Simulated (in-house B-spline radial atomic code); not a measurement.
## Binding energies in Am XXXVII (Am36+)

NIST's tabulated ground configuration is [Kr] 4d10 4f13; each binding energy is the energy of the ion with one electron taken from that subshell, relaxed, less that of the parent. Level of theory: Dirac-Hartree-Fock, average of configuration, Fermi nucleus of rms radius 5.9048 fm; calculated with an all-electron radial atomic-structure program (B-spline basis). Energies include first-order Breit, QED and recoil terms.

```
subshell  X-ray name  binding energy (eV)   -ε (eV)  relaxation (eV)
      1s           K               126220  127131.2             87.6
   2p1/2          L2              24180.9   24349.6             51.5
   2p3/2          L3              19735.3   19845.6             45.0
      3s          M1               7330.6    7376.2             19.9
   3p1/2          M2               6943.1    6989.6             21.4
   3p3/2          M3               5896.4    5928.1             18.1
   3d3/2          M4               5294.2    5325.7             21.5
   3d5/2          M5               5087.8    5115.3             20.4
      4s          N1               2759.1    2770.5              4.3
   4p1/2          N2               2581.9    2593.1              4.5
   4p3/2          N3               2291.9    2298.8              3.4
   4d3/2          N4               2010.9    2016.8              3.7
   4d5/2          N5               1956.9    1961.8              3.4
      4f        N6,7               1583.5    1588.0              4.1
```

Relaxation = -ε minus the binding energy without Breit, QED and recoil terms.

**Question.** What does it cost to remove both a 1s and a 2p1/2 electron?

**Answer.** 151110 eV, which is 708.1 eV more than the two single binding energies together.

**Question.** What does it cost to remove both a 4p3/2 and a 4d5/2 electron?

**Answer.** 4310.4 eV, which is 61.55 eV more than the two single binding energies together.

**Question.** What does it cost to remove two 1s electrons?

**Answer.** 254630 eV, which is 2195 eV more than the two single binding energies together.

Timing: 20 timed runs behind this took 1.1 to 1.6 s of wall time each (median 1.2 s), on one thread (processor not recorded).
